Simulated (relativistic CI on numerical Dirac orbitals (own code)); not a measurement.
**Cf²⁺: 5f valence photoemission**

Computed with this model: Dirac-Coulomb-Breit CI, separate exchange-only KLI orbitals for each configuration, a model potential for QED, valence Slater integrals scaled by 0.7, multiplet model of photoemission in the sudden approximation; configurations [Rn] 5f10 → [Rn] 5f9; 80 K; Lorentzian 0.2 eV and Gaussian 0.3 eV FWHM. Energies are those of the free ion, without screening or charge transfer. The energies are binding energies and can lie tens of eV above those of solids. S is read from ⟨S²⟩ = S(S + 1).

Field parameters in Wybourne normalisation; cubic f-shell fields have B⁴₄ = √(5/14) B⁴₀ and B⁶₄ = −√(7/2) B⁶₀. The field is a parameter set, without covalency.

free ion: ground-state S = 1.77, centroid 22.22 eV. Peaks (eV, height): 20.7 (69), 21.5 (52), 22.3 (37), 23.0 (100), 24.2 (8).

Oh, B40 = -2870, B60 = -1180 cm⁻¹: ground-state S = 1.78, centroid 22.23 eV. Peaks (eV, height): 20.7 (77), 21.5 (52), 22.3 (40), 23.0 (100), 24.3 (8).

Strongest unbroadened transitions for Oh, B40 = -2870, B60 = -1180 cm⁻¹:

| Energy (eV) | Relative strength |
| --- | --- |
| 20.65 | 100.0 |
| 20.67 | 35.0 |
| 20.73 | 45.5 |
| 20.74 | 42.7 |
| 21.41 | 22.7 |
| 21.43 | 17.1 |
| 21.48 | 40.3 |
| 21.72 | 36.0 |
| 21.74 | 17.9 |
| 22.11 | 34.5 |
| 22.39 | 23.0 |
| 22.91 | 58.4 |
| 22.95 | 22.7 |
| 23.03 | 75.1 |
| 23.07 | 23.9 |
| 23.08 | 40.1 |
| 23.10 | 21.4 |
| 23.11 | 23.8 |
